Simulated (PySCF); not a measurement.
Finite-field polarisability of Sr+ (strontium, charge +1)

[Kr] 5s1, 2S determinant. All numbers are calculated (PySCF 2.14, the spin-free X2C one-electron Hamiltonian (Gaussian nucleus), in x2c-TZVPPall with one added diffuse shell each of s, p, d, f type (9s7p7d3f1g, 95 functions)). Frozen: [Ar] 3d10. Energy changes in a uniform field (μhartree):

```
axis  F (au)        HF       MP2      CCSD   CCSD(T)
   x  0.0013  -101.178   -72.341   -80.524   -78.519
   x  0.0026  -404.943  -289.738  -322.340  -314.323
```

Problem. Derive α along x at CCSD(T) from the two fields.

Solution. With ΔE = −αF²/2 − γF⁴/24, α = −(16 ΔE(F) − ΔE(2F))/(6F²) = 92.90 bohr³.

Problem. And the mean polarisability at each level?

Solution. HF 119.7, MP2 85.57, CCSD 95.27, CCSD(T) 92.90 bohr³.
